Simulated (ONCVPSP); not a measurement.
## Pseudopotential generation for Am (Z = 95): ONCV, LDA (Perdew-Zunger), scalar-relativistic.

| Item | Value |
| --- | --- |
| Element | americium |
| Generator | ONCVPSP 4.0.1 |
| Type | optimised norm-conserving Vanderbilt (ONCV) |
| Functional | LDA (Perdew-Zunger) |
| Relativity | scalar-relativistic |
| Frozen core | [Rn] 5f6 |
| Valence charge | 3 |
| Reference configuration | 6d1 7s2 |
| Partial waves | 7s: rc 2.95 bohr, ncon 4, nbas 8, qcut 1.9 1/bohr, 3 projectors, debl 3.3 Ha; p scattering state at 0.16 Ha: rc 3.05 bohr, ncon 4, nbas 8, qcut 2.3 1/bohr, 2 projectors, debl 0.5 Ha; 6d: rc 3.05 bohr, ncon 5, nbas 8, qcut 2.9 1/bohr, 3 projectors, debl 2 Ha |
| Local potential | polynomial inside 2.30 bohr (lpopt 3, dvloc0 0 Ha) |
| Core correction | Teter function fitted to the true core (icmod 2), fcfact 0.45 |

All-electron outer shells of the reference configuration (LDA (Perdew-Zunger), scalar-relativistic, ld1.x):

```tsv
shell	level (eV)	outermost node (bohr)	outermost maximum (bohr)
5f	-6.12	0.41	0.95
7s	-4.63	1.64	3.27
6d	-2.27	1.00	2.30
```

Results:

- Cutoffs needed: 6.1 Ha and 19 Ha (the cutoffs (Ha) at which the residual kinetic energy of the hardest occupied pseudo-wave falls to 1 and 0.1 mHa per electron) The cutoffs count occupied waves only; projector 3 of the s channel, the hardest unoccupied one, needs 35 Ha at the loose tolerance.
- Ghost test: ghosts flagged at negative energy: p at -32.4 eV; GHOST(+) flagged for p at 41.5 eV, s at 117.4 eV, p at 400.5 eV; a true bound ghost makes a file unfit for plane-wave use
- Largest excitation error: -73 meV (all-electron minus pseudo) for 6d1 7s0, out of 4 test configurations
- rms error of d²Exc/dni dnj: 13.62 mHa without and 2.25 mHa with the model core

Generation and tests took about 5.8 s on one core of a shared server CPU.
